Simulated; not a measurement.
Q: Coulomb parameter of the 5f shell of neutral fermium in the model configuration [Rn] 5f10 7s2 7p2, as a second difference U = [E(n + 0.25) + E(n - 0.25) - 2 E(n)] / (0.25)^2 with all orbitals relaxed. "Bare": the charge of the atom changes with n. "Screened": the 7p shell takes up the change at fixed total charge, which measures U(5f,5f) + U(7p,7p) - 2 U(5f,7p). All-electron calculation, scalar-relativistic Kohn-Sham, r2SCAN, spin-unpolarised, spherical densities, finite nucleus; meta-GGA in the generalised Kohn-Sham scheme; Fermi nuclear charge, rms radius 5.89 fm (estimated from 0.836 A^(1/3) + 0.57 fm). Program: a radial shooting solver on a logarithmic mesh with Libxc functionals. Estimate both.

A: U(bare) = 13.057 eV, U(screened by 7p) = 7.044 eV, against the Slater integral F0(5f,5f) = 23.998 eV with frozen orbitals. The step up makes a negative ion, whose loosely bound charge lowers the bare value.

Timing: 5 timed runs behind this took 0.13 to 0.15 s of wall time each (median 0.14 s), on one thread (processor not recorded).
